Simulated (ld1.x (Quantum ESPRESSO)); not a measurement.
## Cutoff test, Sr, PAW

strontium, PAW, made with ld1.x (Quantum ESPRESSO) 7.5 (revPBE, scalar-relativistic). Core [Ar] 3d10, reference 4s2 4p6 4d0 5s1 5p0 (charge +1). Waves: 4s (bound): rcut 1.75, rcutus 1.95 bohr; 5s (bound): rcut 1.75, rcutus 1.95 bohr; 4p (bound): rcut 2.15, rcutus 2.40 bohr; 5p (bound, empty): rcut 2.15, rcutus 2.40 bohr; 4d (bound, empty): rcut 2.70, rcutus 3.25 bohr; 4d channel at 0.45 Ry: rcut 2.70, rcutus 3.25 bohr. Local part: all-electron potential smoothed inside 3.00 bohr (lloc = -1). Core correction: Bessel-smoothed model core inside 1.10 bohr. Augmentation charge: BESSEL, radius 1.75 bohr.

The pseudo-atom Hamiltonian at the reference potential is diagonalised in spherical Bessel functions j_l(qr) that vanish at 20 bohr, with q² up to the cutoff. All-electron valence levels (Ry): 4s -3.4708, 5s -0.6055, 4p -2.1395, 5p -0.3948, 4d -0.4936.

Q: How do the lowest levels (Ry) of each channel move with the cutoff, and are there ghosts?

A:

```csv
cutoff (Ry),s #1,s #2,s #3,p #1,p #2,p #3,d #1,d #2,f #1,Σ f·Δε (mRy)
8,-3.4402,-0.5947,-0.2039,-2.1138,-0.3696,-0.1292,-0.4928,-0.1575,-0.0871,225.9
10,-3.4606,-0.6001,-0.2055,-2.1314,-0.3751,-0.1313,-0.4935,-0.1588,-0.0871,74.2
12,-3.4681,-0.6028,-0.2063,-2.1375,-0.3800,-0.1332,-0.4935,-0.1595,-0.0871,20.0
15,-3.4702,-0.6042,-0.2067,-2.1391,-0.3877,-0.1364,-0.4936,-0.1597,-0.0871,4.6
18,-3.4706,-0.6052,-0.2070,-2.1391,-0.3922,-0.1383,-0.4936,-0.1597,-0.0871,2.7
21,-3.4706,-0.6055,-0.2071,-2.1393,-0.3943,-0.1392,-0.4936,-0.1597,-0.0871,1.6
25,-3.4707,-0.6056,-0.2072,-2.1394,-0.3947,-0.1394,-0.4936,-0.1597,-0.0871,0.6
30,-3.4707,-0.6056,-0.2072,-2.1394,-0.3947,-0.1394,-0.4936,-0.1597,-0.0871,0.3
35,-3.4708,-0.6056,-0.2072,-2.1395,-0.3948,-0.1394,-0.4936,-0.1597,-0.0871,0.2
400,-3.4708,-0.6056,-0.2072,-2.1395,-0.3948,-0.1395,-0.4936,-0.1597,-0.0871,0.0
```

Result: no extra level below or beside the all-electron valence levels (s, p, d, f tested); 10 mRy is reached at 15 Ry and 1 mRy at 25 Ry.

The run behind this took 1.9 s (wall time) on one thread (processor not recorded).
